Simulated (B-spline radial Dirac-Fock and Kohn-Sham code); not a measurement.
## X-ray scattering factor of Bk¹⁹⁺

System: the Bk¹⁹⁺ ion, [Xe] 4f14 5d10.

Calculated with a B-spline atomic structure program, using Dirac-Fock densities. f₀ is the Fourier transform of the spherical electron density, S the Waller-Hartree incoherent function, and s = sin θ/λ.

```
s (Å⁻¹)      f₀       S
      0  78.000   0.000
   0.05  77.744   0.211
    0.1  76.987   0.827
   0.15  75.757   1.799
    0.2  74.101   3.057
   0.25  72.080   4.521
    0.3  69.764   6.113
   0.35  67.228   7.767
    0.4  64.546   9.436
   0.45  61.790  11.091
    0.5  59.026  12.717
    0.6  53.677  15.879
    0.7  48.804  18.943
    0.8  44.541  21.913
    0.9  40.886  24.756
      1  37.758  27.424
    1.1  35.045  29.879
    1.2  32.639  32.110
    1.4  28.448  35.963
    1.6  24.848  39.214
    1.8  21.788  42.095
      2  19.290  44.734
    2.5  15.243  50.567
      3  13.043  55.372
    3.5  11.357  59.096
      4   9.756  61.903
      5   7.107  65.824
      6   5.574  68.527
```

f₀ starts at the number of electrons, 78, and has fallen to half at s ≈ 0.96 Å⁻¹. The sum of ⟨r²⟩ over the electrons is 13.93 bohr².
